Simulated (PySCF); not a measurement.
BeHBr, SMILES [BeH][Br]. Heavy atoms are numbered as in [BeH:1][Br:3]. Hydrogens are named by the atom that carries them.

Geometry: PBE0-D3(BJ)/def2-TZVPD.

These are CAM-B3LYP/def2-TZVPD run with PySCF values and carry that method's errors.

Mulliken values depend strongly on the basis, most of all with diffuse functions as here. ESP charges are fitted to the potential on shells at 1.4 to 2.0 van der Waals radii. Atomic charges (e), one atom of each kind:

```tsv
atom	meta-Löwdin	ESP fit	IAO	Mulliken
Be1 (BeH)	(withheld)	0.47	1.30	-0.09
H on Be1	(withheld)	-0.24	-0.54	0.13
Br3	(withheld)	-0.23	-0.75	-0.04
```

**Question.** Some entries are withheld; supply them. (An estimate is asked for; the answer gives what the named calculation found.)

**Answer.** 
- Be1 (BeH), meta-Löwdin: 1.12
- H on Be1, meta-Löwdin: -0.45
- Br3, meta-Löwdin: -0.67
